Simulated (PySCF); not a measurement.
Compound: Rh(SiH3)(CO)4, C4H3O4RhSi (singlet state).
SMILES: `[O+]#[C-]->[Rh]([SiH3])(<-[C-]#[O+])(<-[C-]#[O+])<-[C-]#[O+]`

A linear-response calculation (PySCF, def2-SVPD basis, gas phase, vertical, core orbitals frozen in the response) gave these numbers; the functional is withheld.

Orbital energies (eV): HOMO-3 -9.15, HOMO-2 -8.28, HOMO-1 -7.47, HOMO -7.40, LUMO -1.50, LUMO+1 -1.42, LUMO+2 -1.39.

| state | E (eV) | f | main configurations (H = HOMO, L = LUMO) |
| --- | --- | --- | --- |
| S1 | 4.55 | 0.0007 | H→L (93%) |
| S2 | 4.60 | 0.0002 | H-1→L (91%) |
| S3 | 4.74 | 0.0001 | H→L+2 (42%), H→L+5 (25%), H-1→L+4 (13%) |
| S4 | 4.85 | 0.0004 | H→L+3 (42%), H-1→L+2 (32%), H→L+2 (8%) |
| S5 | 4.86 | 0.0002 | H-1→L+3 (33%), H→L+2 (30%), H-1→L+4 (17%) |
| S6 | 4.90 | 0.0001 | H→L+5 (40%), H-1→L+3 (31%), H-1→L+4 (10%) |

Triplets (Tamm–Dancoff): T1 4.15 eV, H→L (95%); T2 4.22 eV, H-1→L (95%); T3 4.41 eV, H→L+1 (77%); T4 4.47 eV, H-1→L+1 (54%), H→L+2 (12%), H→L+5 (12%).

Vertical ionisation energy by ΔSCF with the same functional: 9.14 eV. Mean static polarisability: 125.6 au.

Orbitals of the list HOMO-3 to LUMO+2 that lie within 0.01 eV of each other are written together with a slash and their weights summed (≥ marks a lower bound); for degenerate orbitals outside that list single weights are arbitrary.

Question: Name the functional.
A. B3LYP
B. HF
C. CAM-B3LYP
D. PBE

Answer: A. B3LYP is a global hybrid with 20% exact exchange. In this run −ε(HOMO) = 7.40 eV differs from the ΔSCF value by -1.74 eV, and S1 differs from the orbital gap of 5.90 eV by -1.35 eV. The ratio −ε(HOMO)/IP is 0.81. Small neutral molecules mostly give 0.67 to 0.83 with B3LYP, 0.5 to 0.7 with PBE, 0.85 to 0.93 with CAM-B3LYP; Hartree–Fock can't fall below 1, since the ion's relaxation only lowers the ΔSCF value. The other options: PBE, a GGA without exact exchange; HF, time-dependent Hartree–Fock, 100% exact exchange; CAM-B3LYP, range-separated, 19% exact exchange at short range and 65% at long range (ω = 0.33 bohr⁻¹).

Computed with TDDFT B3LYP/def2-SVPD, vertical, gas phase, core orbitals frozen in the response, def2 core potentials past Kr in PySCF. Geometry: PBE0-D3(BJ)/def2-SVP; no solvent, vibrations or thermal averaging. Spin–orbit coupling is left out.

Cost: the TDDFT B3LYP/def2-SVPD run behind this (13 atoms in its input) needed 6.3 min of wall time on one thread of Arm Neoverse V1, with a peak memory of 1.4 GiB. The host was shared, so the time is rough.
